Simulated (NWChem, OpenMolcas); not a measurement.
Exact exchange and the HOMO–LUMO gap of C3H7B

C3H7B: 11 atoms, total charge 0, spin state singlet. SMILES: `C=CBC`. Geometry: relaxed at PBE0-D4/def2-TZVP. This is one conformer, not always the lowest.

The HOMO–LUMO gap y, in eV, basis 6-31G(d); a is the functional's share of exact exchange. Programs: NWChem 7.3.0, OpenMolcas 26.06.

| functional | program | a | y (eV) |
| --- | --- | --- | --- |
| revPBE | OpenMolcas | 0 | 4.63 |
| TPSS | OpenMolcas | 0 | 4.77 |
| B3LYP | NWChem | 0.2 | 6.26 |
| PBE0 | OpenMolcas | 0.25 | ? |
| BHLYP | OpenMolcas | 0.5 | 8.76 |

**Question.** Fit y = c + s·a to the known rows and predict PBE0.

**Answer.** 
1. Means of the 4 rows: a = 0.1750, y = 6.105.
2. Σ(Δa)² = 0.1675, Σ(Δa·Δy) = 1.3585, so the slope is 1.3585/0.1675 = 8.1104.
3. Intercept: 6.105 − (8.1104) × 0.1750 = 4.686. The largest residual of the fit is 0.084.
4. PBE0: 4.686 + (8.1104) × 0.25 = 6.71 eV.

The run gave 6.70 eV, so the prediction is off by +0.01 eV, within the largest residual. Exact exchange lowers occupied levels and raises empty ones. The rows mix families of semi-local functionals, which the line can't see.

Wall time of the runs with 11 atoms in the input: NWChem, 35 s on one thread of Intel Xeon at 2.6 GHz (Ice Lake). The times give a sense of scale. The hosts were shared, so the times are rough.
